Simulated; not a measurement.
Reaction (ligand exchange at the Al–C bond): `[NH2][Al]([OH])[CH2][SiH3]` + H₂S → `[NH2][Al]([OH])[SH]` + `C[SiH3]`

Calculated with an electronic-structure code (gas phase, PBE0-D4/def2-TZVP geometries, no zero-point term in ΔE). CBS: MP2 limit from def2 TZ/QZ plus the TZ coupled-cluster correction, frozen cores. This one scheme is used for every species. Functionals use def2-TZVPP. B3LYP here is the variant with VWN-RPA as its local correlation; programs differ in this. HSE06 is defined as in plane-wave codes. One conformer a species, not always the lowest.

```json
{"level": "LDA (SPW92)", "ΔE (kcal/mol)": "-21.9", "difference from CCSD(T)/CBS": "1.2"}
{"level": "PBE-D4", "ΔE (kcal/mol)": "-22.6", "difference from CCSD(T)/CBS": "0.5"}
{"level": "revPBE-D4", "ΔE (kcal/mol)": "-22.7", "difference from CCSD(T)/CBS": "0.4"}
{"level": "BLYP-D4", "ΔE (kcal/mol)": "-22.5", "difference from CCSD(T)/CBS": "0.6"}
{"level": "r2SCAN-D4", "ΔE (kcal/mol)": "-23.8", "difference from CCSD(T)/CBS": "-0.7"}
{"level": "B97M-V", "ΔE (kcal/mol)": "-23.7", "difference from CCSD(T)/CBS": "-0.6"}
{"level": "PBE0-D4", "ΔE (kcal/mol)": "-23.2", "difference from CCSD(T)/CBS": "-0.1"}
{"level": "B3LYP-D4", "ΔE (kcal/mol)": "-23.1", "difference from CCSD(T)/CBS": "0.0"}
{"level": "r2SCANh-D4", "ΔE (kcal/mol)": "-23.9", "difference from CCSD(T)/CBS": "-0.8"}
{"level": "r2SCAN0-D4", "ΔE (kcal/mol)": "-24.0", "difference from CCSD(T)/CBS": "-0.9"}
{"level": "HSE06-D4", "ΔE (kcal/mol)": "-23.2", "difference from CCSD(T)/CBS": "-0.1"}
{"level": "BHLYP-D4", "ΔE (kcal/mol)": "-23.8", "difference from CCSD(T)/CBS": "-0.7"}
{"level": "CAM-B3LYP-D4", "ΔE (kcal/mol)": "-23.0", "difference from CCSD(T)/CBS": "0.1"}
{"level": "ωB97X-V", "ΔE (kcal/mol)": "-23.2", "difference from CCSD(T)/CBS": "-0.1"}
{"level": "ωB97M-V", "ΔE (kcal/mol)": "-22.6", "difference from CCSD(T)/CBS": "0.5"}
{"level": "B2PLYP", "ΔE (kcal/mol)": "-23.9", "difference from CCSD(T)/CBS": "-0.8"}
{"level": "PBE-QIDH", "ΔE (kcal/mol)": "-24.0", "difference from CCSD(T)/CBS": "-0.9"}
{"level": "PBE", "ΔE (kcal/mol)": "-23.2", "difference from CCSD(T)/CBS": "-0.1"}
{"level": "BLYP", "ΔE (kcal/mol)": "-23.6", "difference from CCSD(T)/CBS": "-0.5"}
{"level": "r2SCAN", "ΔE (kcal/mol)": "-24.1", "difference from CCSD(T)/CBS": "-1.0"}
{"level": "PBE0", "ΔE (kcal/mol)": "-23.8", "difference from CCSD(T)/CBS": "-0.7"}
{"level": "B3LYP", "ΔE (kcal/mol)": "-24.0", "difference from CCSD(T)/CBS": "-0.9"}
{"level": "r2SCAN0", "ΔE (kcal/mol)": "-24.3", "difference from CCSD(T)/CBS": "-1.2"}
{"level": "HSE06", "ΔE (kcal/mol)": "-23.8", "difference from CCSD(T)/CBS": "-0.7"}
{"level": "BHLYP", "ΔE (kcal/mol)": "-24.7", "difference from CCSD(T)/CBS": "-1.6"}
{"level": "CAM-B3LYP", "ΔE (kcal/mol)": "-23.7", "difference from CCSD(T)/CBS": "-0.6"}
{"level": "LC-ωPBE", "ΔE (kcal/mol)": "-23.6", "difference from CCSD(T)/CBS": "-0.5"}
{"level": "HF/def2-SVP", "ΔE (kcal/mol)": "-25.4", "difference from CCSD(T)/CBS": "-2.3"}
{"level": "CCSD(T)/def2-SVP", "ΔE (kcal/mol)": "-22.0", "difference from CCSD(T)/CBS": "1.1"}
{"level": "HF/def2-TZVPP", "ΔE (kcal/mol)": "-26.1", "difference from CCSD(T)/CBS": "-3.0"}
{"level": "MP2/def2-TZVPP", "ΔE (kcal/mol)": "-23.4", "difference from CCSD(T)/CBS": "-0.3"}
{"level": "SCS-MP2/def2-TZVPP", "ΔE (kcal/mol)": "-23.4", "difference from CCSD(T)/CBS": "-0.3"}
{"level": "CCSD/def2-TZVPP", "ΔE (kcal/mol)": "-23.1", "difference from CCSD(T)/CBS": "0.0"}
{"level": "CCSD(T)/def2-TZVPP", "ΔE (kcal/mol)": "-22.7", "difference from CCSD(T)/CBS": "0.4"}
{"level": "HF/def2-QZVPP", "ΔE (kcal/mol)": "-25.9", "difference from CCSD(T)/CBS": "-2.8"}
{"level": "MP2/def2-QZVPP", "ΔE (kcal/mol)": "-23.6", "difference from CCSD(T)/CBS": "-0.5"}
{"level": "SCS-MP2/def2-QZVPP", "ΔE (kcal/mol)": "-23.6", "difference from CCSD(T)/CBS": "-0.5"}
{"level": "HF/CBS(def2)", "ΔE (kcal/mol)": "-25.9", "difference from CCSD(T)/CBS": "-2.8"}
{"level": "MP2/CBS(def2)", "ΔE (kcal/mol)": "-23.8", "difference from CCSD(T)/CBS": "-0.7"}
{"level": "CCSD/CBS(def2)", "ΔE (kcal/mol)": "-23.4", "difference from CCSD(T)/CBS": "-0.3"}
{"level": "CCSD(T)/CBS", "ΔE (kcal/mol)": "-23.1", "difference from CCSD(T)/CBS": "0"}
```

Largest T1 diagnostic among the species: 0.011.

From BLYP to BHLYP (50 % exact exchange), in def2-TZVPP and without D4, ΔE moves by −1.1 kcal/mol. The D4 term adds +0.9 kcal/mol with B3LYP and +0.6 kcal/mol with PBE0; it sums over pairs of atoms, weighted by their polarisabilities, and B3LYP, whose exchange is more repulsive, gets the larger term.

CCSD(T)/CBS has its own doubt, a few kJ/mol and more with outer-core shells, so smaller differences from it don't rank the levels.

Wall times of runs on species here (3 to 13 atoms): CCSD(T)/def2-SVP single point (4 runs), 0.15 to 7 s each on 2 to 4 threads; PBE0-D4/def2-TZVPP single point (4 runs), 0.25 to 4 s each on 2 to 4 threads; r2SCANh-D4/def2-TZVPP single point (4 runs), 0.4 to 7 s each on 2 to 4 threads; wB97X-V/def2-TZVPP single point (4 runs), 0.45 to 11 s each on 2 to 4 threads; CCSD(T)/def2-QZVPP single point, 8 s on 2 threads; PBE0-D4/def2-TZVP vibrational analysis (4 runs), 2.9 s to 3.4 min each on 2 to 4 threads. They ran on Arm Neoverse V1 or Arm Neoverse V2 (where recorded). Some hosts were shared, and the program was a development build.
